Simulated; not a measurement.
Molecule: COSi, net charge 0, triplet state. 
Structure (B3LYP-D3(BJ)/def2-TZVP minimum search):
```xyz
3

Si     0.0000     0.0000    -1.2357
C      0.0000     0.0000     0.5744
O      0.0000     0.0000     1.7317
```
Charge 0, spin multiplicity 3.

Basis-set convergence of Hartree-Fock and CCSD(T) correlation energies (hartree) with the program. Correlated levels leave the core frozen; radicals and triplets are spin-unrestricted; no spin-orbit term is included. No relativistic terms.

| basis | functions | E(HF) | E(corr, CCSD(T)) |
|---|---|---|---|
| aug-cc-pV(D+d)Z | 78 | -401.62597 | -0.40835 |
| aug-cc-pV(T+d)Z | 147 | ? | ? |

Q: What belongs in the gaps?

A: 
- aug-cc-pV(T+d)Z, E(HF): -401.66060
- aug-cc-pV(T+d)Z, E(corr, CCSD(T)): -0.48515
